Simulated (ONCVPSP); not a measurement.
# Pseudopotential generation for gadolinium (Gd): ONCV, PBE, scalar-relativistic.

```
Element                 : gadolinium (Gd)
Generator               : ONCVPSP 4.0.1
Type                    : optimised norm-conserving Vanderbilt (ONCV)
Functional              : PBE
Relativity              : scalar-relativistic
Frozen core             : [Kr] 4d10
Valence charge          : 18
Reference configuration : 4f7 5s2 5p6 5d1 6s2
Partial waves           : 5s+6s: rc 2.10 bohr, ncon 4, nbas 9, qcut 5.6 1/bohr, 2 projectors; 5p: rc 2.25 bohr, ncon 3, nbas 7, qcut 5.8 1/bohr, 3 projectors, debl 1.6 Ha; 5d: rc 3.45 bohr, ncon 3, nbas 7, qcut 4.5 1/bohr, 3 projectors, debl 2.2 Ha; 4f: rc 1.40 bohr, ncon 4, nbas 8, qcut 13.3 1/bohr, 2 projectors, debl 0.4 Ha
Local potential         : polynomial inside 1.20 bohr (lpopt 2, dvloc0 0 Ha)
Core correction         : Teter function, fcfact 2.75, rcfact 1.15
```

All-electron outer shells of the reference configuration (PBE, scalar-relativistic, ld1.x):

```json
{"shell": "4d", "level (eV)": "-147.72", "outermost node (bohr)": "0.27", "outermost maximum (bohr)": "0.56"}
{"shell": "5s", "level (eV)": "-49.74", "outermost node (bohr)": "0.65", "outermost maximum (bohr)": "1.20"}
{"shell": "5p", "level (eV)": "-27.26", "outermost node (bohr)": "0.70", "outermost maximum (bohr)": "1.35"}
{"shell": "4f", "level (eV)": "-8.70", "outermost node (bohr)": "–", "outermost maximum (bohr)": "0.56"}
{"shell": "6s", "level (eV)": "-4.13", "outermost node (bohr)": "1.60", "outermost maximum (bohr)": "3.37"}
{"shell": "5d", "level (eV)": "-2.53", "outermost node (bohr)": "0.79", "outermost maximum (bohr)": "1.95"}
```

Results:

```
Cutoffs needed             : 71 Ha and 78 Ha (the cutoffs (Ha) at which the residual kinetic energy of the hardest occupied pseudo-wave falls to 1 and 0.1 mHa per electron)
Ghost test                 : no bound ghost flagged; GHOST(+) flagged for s at 108.5 eV, d at 150.8 eV
Configuration tests        : 1 of 4 tests not solved or not reliable
rms error of d²Exc/dni dnj : 5.96 mHa without and 4.09 mHa with the model core
```

Generation and tests took about 6.3 s on one core of a shared server CPU.
